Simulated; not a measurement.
Problem. The mean radii <r> (bohr) of the occupied orbitals of an atom or ion are listed with their occupations. Calculated with a radial shooting solver on a logarithmic mesh with Libxc functionals: Dirac Kohn-Sham, PBE, spin-unpolarised, spherical densities, finite nucleus; Fermi nuclear charge, rms radius of each element as measured or else 0.836 A^(1/3) + 0.57 fm.

orbital  occ.      <r>
1s1/2       2  0.01281
2s1/2       2  0.05291
2p1/2       2  0.04254
2p3/2       4  0.05333
3s1/2       2   0.1380
3p1/2       2   0.1292
3p3/2       4   0.1485
3d3/2       4   0.1277
3d5/2       6   0.1334
4s1/2       2   0.2984
4p1/2       2   0.2957
4p3/2       4   0.3331
4d3/2       4   0.3278
4d5/2       6   0.3387
4f5/2       6   0.3232
4f7/2       8   0.3285
5s1/2       2   0.6058
5p1/2       2   0.6237
5p3/2       4   0.6940
5d3/2       4   0.7456
5d5/2       6   0.7662
6s1/2       1    1.133

Name the element and its charge. Open shells, if any, fill j = l - 1/2 first.

Solution. Z = 96, curium, charge +17: Cm17+ in [Xe] 4f14 5d10 6s1. The 1s radius gives Z: for a bare nucleus <r> = (2 gamma + 1)/(2Z) with gamma = sqrt(1 - (Z/c)^2), 0.01264 bohr for Z = 96, and screening makes it slightly larger (0.01281 here). The occupations add up to 79, and the charge is Z minus that.

The calculation behind this needed 0.21 s on one thread (processor not recorded).
